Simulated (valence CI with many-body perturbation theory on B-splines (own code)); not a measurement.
The numbers below are computed, except where a source is named.
## Hyperfine factors and g values of Rf XCII

Level of theory: configuration interaction combined with many-body perturbation theory (CI+MBPT): three valence electrons over a frozen Dirac-Fock core [Ne], radial functions for each j: 11 s, 11 p, 10 d, 8 f, 5 g, 2 h, with the one-electron correlation potential Σ1, the two-electron term Σ2, the three-electron term Σ3, Breit, model QED; selected CI, second order for the rest, scaled by the run's own slope (own B-spline code, finite nucleus).

The last digits are not significant, and no measured levels were compared; by estimate large intervals hold to a few tenths of a per cent, small ones and those within an open d or f shell to about a per cent.

A/g_I is the dipole constant over the nuclear g factor μ/I (μ in nuclear magnetons, uniformly magnetised nucleus), B/Q the quadrupole constant per barn. Both hold the static response of the core; the bare values leave it out. Large factors of s and p1/2 electrons are usually good to 5 to 10 %; those of open d and f shells near neutrality can be off by tens of per cent, and small factors of p3/2, d and f electrons come from cancelling terms and can be off by a factor of two or in sign, in half-filled shells by more. B is blank for J = 1/2, where it vanishes, and for nearly pure S terms. Energies count from the lowest level.

Levels are named by their leading jj configuration (3d3/2^4 stands for four electrons in 3d with j = 3/2), which in mixed levels can hold well under half, so a name can repeat and another be missing. Letters in brackets count levels of one name in rising energy.

```tsv
Level	E (× 10³ cm⁻¹)	g	A/g_I (MHz)	A/g_I bare	B/Q (MHz/b)	B/Q bare
(3s^2 3p1/2) J=1/2	0.00	0.622	1.56e+07	1.54e+07		
(3s 3p1/2^2) J=1/2	2417.6	1.995	3.96e+07	3.89e+07		
(3s^2 3p3/2) J=3/2	16147	1.304	747000	741000	1650000	1630000
(3s 3p1/2 3p3/2) J=3/2 [a]	18146	1.571	7080000	6960000	1360000	1350000
(3s 3p1/2 3p3/2) J=5/2	18384	1.304	1.14e+07	1.13e+07	1520000	1510000
(3s 3p1/2 3p3/2) J=3/2 [b]	18557	0.959	1980000	1970000	531000	529000
(3s 3p1/2 3p3/2) J=1/2	18764	1.296	-1.72e+07	-1.69e+07		
(3s^2 3d3/2) J=3/2	19164	0.843	-40100	-18600	499000	500000
(3s 3p1/2 3d3/2) J=3/2 [a]	20740	0.584	-2760000	-2690000	378000	381000
(3s 3p1/2 3d3/2) J=5/2	20997	0.986	1.13e+07	1.11e+07	240000	247000
(3p1/2^2 3p3/2) J=3/2	21026	1.162	3510000	3470000	1080000	1070000
(3s 3p1/2 3d3/2) J=1/2	21370	0.413	-1.77e+07	-1.74e+07		
(3s 3p1/2 3d3/2) J=3/2 [b]	21559	1.249	7830000	7710000	577000	574000
(3s^2 3d5/2) J=5/2	22114	1.174	199000	206000	314000	316000
(3p1/2^2 3d3/2) J=3/2	23642	0.767	408000	414000	300000	307000
(3s 3p1/2 3d5/2) J=5/2 [a]	24159	1.337	3460000	3410000	294000	296000
(3s 3p1/2 3d5/2) J=7/2	24360	1.210	7990000	7870000	197000	201000
(3s 3p1/2 3d5/2) J=5/2 [b]	24491	1.019	-12200	6310	272000	273000
(3s 3p1/2 3d5/2) J=3/2	24524	1.113	-1.07e+07	-1.05e+07	166000	168000
(3p1/2^2 3d5/2) J=5/2	27020	1.174	130000	149000	266000	268000
(3s 3p3/2^2) J=5/2	34430	1.430	8530000	8390000	131000	129000
(3s 3p3/2^2) J=1/2	34908	1.942	3.97e+07	3.90e+07		
(3s 3p3/2^2) J=3/2	34997	1.174	-7050000	-6920000	-109000	-108000
(3s 3p3/2 3d3/2) J=5/2 [a]	36901	1.191	6360000	6260000	116000	115000
(3p1/2 3p3/2^2) J=3/2	37043	1.402	3000000	2960000	-126000	-127000
(3s 3p3/2 3d3/2) J=1/2 [a]	37163	2.124	2.47e+07	2.42e+07		
(3s 3p3/2 3d3/2) J=3/2 [a]	37194	1.228	-1190000	-1150000	107000	103000
(3s 3p3/2 3d3/2) J=7/2	37250	1.181	6130000	6040000	1920000	1910000
(3p1/2 3p3/2^2) J=1/2	37282	0.614	6110000	6030000		
(3s 3p3/2 3d3/2) J=5/2 [b]	37322	1.106	766000	769000	990000	981000
(3s 3p3/2 3d3/2) J=3/2 [b]	37657	1.012	2210000	2180000	-784000	-775000
(3s 3p3/2 3d3/2) J=5/2 [c]	37790	1.001	-123000	-105000	629000	630000
(3s 3p3/2 3d3/2) J=1/2 [b]	37907	0.613	1.18e+07	1.16e+07		
(3p1/2 3p3/2 3d3/2) J=5/2 [a]	39402	0.943	4020000	3960000	-109000	-106000
(3p1/2 3p3/2 3d3/2) J=3/2 [a]	39525	0.856	2210000	2190000	-902000	-892000
(3p1/2 3p3/2 3d3/2) J=1/2 [a]	39571	0.163	7910000	7780000		
(3p1/2 3p3/2 3d3/2) J=7/2	39633	0.985	2690000	2660000	1900000	1890000
(3s 3d3/2^2) J=3/2	39848	0.804	-4740000	-4640000	82500	80600
(3p1/2 3p3/2 3d3/2) J=5/2 [b]	39897	1.074	1140000	1130000	1140000	1140000
(3p1/2 3p3/2 3d3/2) J=1/2 [b]	39950	1.717	1.32e+07	1.29e+07
```

Cost: the run behind this took 77 s of wall time on one thread of Arm Neoverse V1. The host was shared, so the time is rough.
